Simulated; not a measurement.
The numbers below are computed, except where a source is named.
Task: Level of theory: scalar-relativistic Kohn-Sham, PBE, spin-unpolarised, spherical densities, finite nucleus; Fermi nuclear charge, rms radius of each element as measured or else 0.836 A^(1/3) + 0.57 fm (a radial shooting solver on a logarithmic mesh with Libxc functionals). Response by self-consistent Sternheimer equations with the Hartree and adiabatic LDA kernel, the relativistic mass of each level held fixed and spin-orbit coupling left out. For heavy and open-shell atoms this level of theory can miss by tens of per cent. Rank Cs, U, Pu, Am, S, Se+, Rf, K+ (NIST ground configurations) by static dipole polarisability, largest first.

Result: Cs 400.0, U 156.6, Pu 147.7, Am 141.2, Rf 118.1, S 21.62, Se+ 14.93, K+ 5.721 bohr^3.

Time and hardware: 8 timed runs behind this took 0.22 to 1.2 s of wall time each (median 0.84 s), on one thread (processor not recorded).
